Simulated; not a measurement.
Cu(THT)(NH2) (C₄H₁₀CuNS). Total charge 0; singlet. Geometry PBE0-D4/def2-SVP, basis def2-TZVP.

```csv
atom,x (Å),y (Å),z (Å)
Cu1,0.5891,-1.2372,1.6676
S2,1.2808,-0.7011,-0.3607
C3,1.0998,1.1395,-0.3189
C4,-0.1180,1.4766,-1.1758
C5,-1.0860,0.3024,-1.0890
C6,-0.2541,-0.9419,-1.3419
H7,2.0288,1.5890,-0.6957
H8,0.9688,1.4323,0.7313
H9,-0.5754,2.4209,-0.8430
H10,0.1933,1.6177,-2.2239
H11,-1.5306,0.2451,-0.0813
H12,-1.9087,0.3876,-1.8161
H13,-0.7279,-1.8749,-1.0096
H14,0.0279,-1.0406,-2.4017
N15,-0.1269,-1.7255,3.2729
H16,-0.4321,-0.9139,3.8159
H17,0.5714,-2.1760,3.8698
```

```
run  HOMO (eV)  LUMO (eV)
  A      -3.78      -1.02
  B      -7.76       2.02
  C      -5.04      -0.23
  D      -7.38       1.45
  E      -4.05      -0.94
  F      -3.91      -1.15
```

LC-ωPBE has ω = 0.4 bohr⁻¹.

Q: The runs used BLYP, LC-ωPBE, PBE, PBE0, r2SCAN, ωB97M-V. Estimate which is which.

A: A BLYP (0 % exact exchange); B LC-ωPBE (range-separated); C PBE0 (25 % exact exchange); D ωB97M-V (range-separated); E r2SCAN (0 % exact exchange); F PBE (0 % exact exchange). Exact exchange lowers occupied and raises empty levels; among semilocal functionals meta-GGAs tend to open the gap a little, and such runs are hard to tell apart. The gap grows from 2.76 eV (PBE) to 9.78 eV (LC-ωPBE).

Timing: 6 timed runs behind this (inputs of 17 atoms) took 6 to 26 s of wall time each (median 8.5 s), on 4 threads of Arm Neoverse V1. For example: LC-wPBE/def2-TZVP single point, 7 s; PBE0-D4/def2-TZVP single point, 10 s; wB97M-V/def2-TZVP single point, 26 s. Each time covers all that its run computed. The hosts were shared, and the program was a development build.
